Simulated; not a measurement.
The same ligand exchange along the group O, S, Se, Te.

Program: an electronic-structure code. Geometries: PBE0-D4/def2-TZVP. ΔE: electronic, gas phase. CBS: MP2 limit from def2 TZ/QZ plus the TZ coupled-cluster correction, frozen cores. This one scheme is used for every species. Functionals use def2-TZVPP. Elements past krypton have def2 core potentials. For Se, Te outer-core shells are correlated without core-valence functions, which leaves a few kJ/mol of doubt a bond. Scalar relativity is left out up to krypton. One conformer a species, not always the lowest.

```json
{"reaction": "`BO` + `C=CN[SiH3]` → `BN([SiH3])C=C` + H₂O", "CCSD(T)/CBS(def2) (kJ/mol)": "2"}
{"reaction": "`BS` + `C=CN[SiH3]` → `BN([SiH3])C=C` + H₂S", "CCSD(T)/CBS(def2) (kJ/mol)": "?"}
{"reaction": "`B[SeH]` + `C=CN[SiH3]` → `BN([SiH3])C=C` + H₂Se", "CCSD(T)/CBS(def2) (kJ/mol)": "-43"}
{"reaction": "`B[TeH]` + `C=CN[SiH3]` → `BN([SiH3])C=C` + H₂Te", "CCSD(T)/CBS(def2) (kJ/mol)": "-56"}
```

(1) Fill in the missing values. (Best estimate.)

Largest T1 diagnostic: 0.015, for `B[TeH]`.

Results:

(1) The program gave: `BS` + `C=CN[SiH3]` → `BN([SiH3])C=C` + H₂S: -38.8 kJ/mol.

Wall-clock times of runs on species here: PBE0-D4/def2-TZVP vibrational analysis (10 runs), 0.8 to 86 s each. They ran on 2 threads of AMD EPYC 7R13 or Arm Neoverse V1 (where recorded), plus one NVIDIA H100 GPU for 2 of the runs. Some shared hosts and GPUs; development build.
